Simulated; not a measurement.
The numbers below are computed, except where a source is named.
N IV, configuration [He] 2s1.75 2p0.25 (fractional occupations, a model configuration). Code: a radial shooting solver on a logarithmic mesh with Libxc functionals. Model: scalar-relativistic Kohn-Sham, LDA (Slater exchange, Perdew-Wang correlation), spin-polarised, spherical densities, finite nucleus; open shells are filled with parallel spins first; Fermi nuclear charge, rms radius 2.5582 fm.

Normalised radial functions P(r) = r R(r), r in bohr:

r,2s down,2p up,3s up
0.01134,0.1017,0.0018,0.0481
0.01587,0.1378,0.0035,0.0651
0.02239,0.1854,0.0067,0.0875
0.03158,0.2446,0.0129,0.1155
0.0442,0.3119,0.0242,0.1471
0.06234,0.3836,0.0452,0.1807
0.08794,0.4429,0.0827,0.2081
0.1231,0.4624,0.1445,0.2157
0.1736,0.4039,0.2455,0.1850
0.2429,0.2298,0.3903,0.0975
0.3426,-0.0867,0.5828,-0.0583
0.4833,-0.4971,0.7886,-0.2504
0.6763,-0.8561,0.9342,-0.3836
0.954,-0.9936,0.9296,-0.3247
1.335,-0.8099,0.7261,0.0013
1.883,-0.4328,0.3993,0.4592
2.656,-0.1337,0.1352,0.6764
3.717,-0.0208,0.0246,0.4923
5.243,-0.0011,0.0017,0.1789
7.396,0.0000,0.0000,0.0275

2s down: eigenvalue -66.795 eV, 1 radial node at r = 0.316 bohr, <r> = 1.11 bohr, 90 % of the charge inside 1.72 bohr. 2p up: eigenvalue -57.629 eV, 0 radial nodes, <r> = 1.03 bohr, 90 % of the charge inside 1.68 bohr. 3s up (empty): eigenvalue -22.371 eV, 2 radial nodes at r = 0.306, 1.33 bohr, <r> = 2.87 bohr, 90 % of the charge inside 4.18 bohr.

The calculation behind this took 0.09 s on one thread (processor not recorded).
